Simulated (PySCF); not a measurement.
Species: C3H13Si3 (doublet state).
Z-matrix (Å and degrees, GFN2-xTB geometry), rows numbered from 1:
```
C 
C   1  1.4525
Si  2  1.9383  1  109.68
C   3  1.8997  2  111.12  1   -55.72
Si  4  1.9036  3  113.12  2   -59.24
Si  4  1.9085  3  114.24  2    70.76
H   1  1.0724  2  120.56  3   -80.30
H   1  1.0716  2  120.97  3    93.55
H   2  1.0886  1  111.71  3  -120.08
H   2  1.0900  1  111.72  3   117.78
H   3  1.4729  2  108.42  1  -177.56
H   3  1.4695  2  107.55  1    65.73
H   4  1.0944  3  104.69  2  -174.19
H   5  1.4675  4  109.77  3   -52.73
H   5  1.4646  4  110.73  3    67.41
H   5  1.4664  4  110.17  3  -172.26
H   6  1.4651  4  110.64  3    33.94
H   6  1.4621  4  112.21  3   -89.08
H   6  1.4694  4  108.17  3   152.28
```

The hyperfine couplings belong to this conformer and change with its torsions.

As a line formula: `[CH2]C[SiH2]C([SiH3])[SiH3]` [radical].

The calculation used PySCF 2.14.0, UKS B3LYP, pcH-1 on C H Si, non-relativistic, mean-field spin-orbit, GIAO. The structure is a single GFN2-xTB conformer in the gas phase; no vibrational or solvent corrections. The geometry wasn't refined by DFT: couplings that depend on bond lengths, twists or pyramidal angles can differ widely from those at the functional's own minimum. Stability of the SCF solution: not tested.

Question: The isotropic 13C couplings are +82.4, -28.6, -1.9 MHz. Assign them to C1; C2; C4.

Answer: 
```tsv
site	a_iso (MHz)	ρ(0) (bohr⁻³)	position	distance from C1 (Å)	spin population	largest |T| (MHz)
C1	+82.4	+0.0734	largest spin population	0.00	+1.00	151.5
C2	-28.6	-0.0255	1 bond from C1	1.45	-0.07	5.2
C4	-1.9	-0.0017	3 bonds from C1	3.46	0.00	0.7
```

Question: Match the computed a_iso(29Si) values -149.9, -2.9 MHz (means over equivalent nuclei) with the sites Si3; Si5/Si6.

Answer: 
```tsv
site	a_iso (MHz)	ρ(0) (bohr⁻³)	position	distance from C1 (Å)	spin population	largest |T| (MHz)
Si3	-149.9	+0.1689	2 bonds from C1	2.79	+0.07	23.2
Si5/Si6	-2.9	+0.0033	4 bonds from C1	3.84	0.00	0.3
```

Question: The isotropic 1H couplings, averaged over equivalent nuclei, are -60.8, +50.9, +13.4, +4.0, -1.3 MHz. Assign them to H7/H8; H9/H10; H11/H12; H13; H14 (×6).

Answer: 
```tsv
site	a_iso (MHz)	ρ(0) (bohr⁻³)	position	distance from C1 (Å)	bound to	spin population there	largest |T| (MHz)
H7/H8	-60.8	-0.0136	α, 1 bond from C1	1.07	C1	+1.00	37.0
H9/H10	+50.9	+0.0114	β, 2 bonds from C1	2.11	C2	-0.07	8.2
H11/H12	+13.4	+0.0030	γ, 3 bonds from C1	3.62	Si3	+0.07	4.0
H13	-1.3	-0.0003	4 bonds from C1	4.46	C4	0.00	1.8
H14 (×6)	+4.0	+0.0009	5 bonds from C1	4.26	Si5/Si6	0.00	2.5
```

ρ(0) is the spin density at the nucleus and T the dipolar tensor; a_iso includes a spin–orbit part; entries for several nuclei are means. The largest Mulliken spin populations are on C1 (+1.00), Si3 (+0.07) and C2 (-0.07). C1 is the only atom above +0.15. The angles at C1 add up to 359.7°, so it is planar; its axial dipolar tensor and the negative couplings of its protons fit spin in a p orbital normal to that plane.

The spin density at the nucleus, in bohr⁻³, is negative for C2 (-0.0255), H7/H8 (-0.0136) and C4 (-0.0017), for instance. A restricted open-shell determinant has no negative spin density anywhere; here it arises because α and β orbitals differ (spin polarisation).

Nuclei that the bonding pattern makes equivalent are averaged, as if the motion that swaps them (rotation, inversion, ring flip) were fast. The six 1H nuclei of mean +4.0 MHz run from 0.0 to 12.4 MHz in the frozen geometry. The 1H value of +13.4 MHz is a mean of couplings from -3.3 to 30.1 MHz in this one geometry, not an average over conformers. The 1H value of +50.9 MHz is a mean of couplings from 35.3 to 66.5 MHz in this one geometry, not an average over conformers.

The run took 2.0 min of wall time (grids of density and orbitals included) on one thread of an Arm Neoverse V2, no GPU, shared host, and the process peaked at 1.1 GiB of memory.
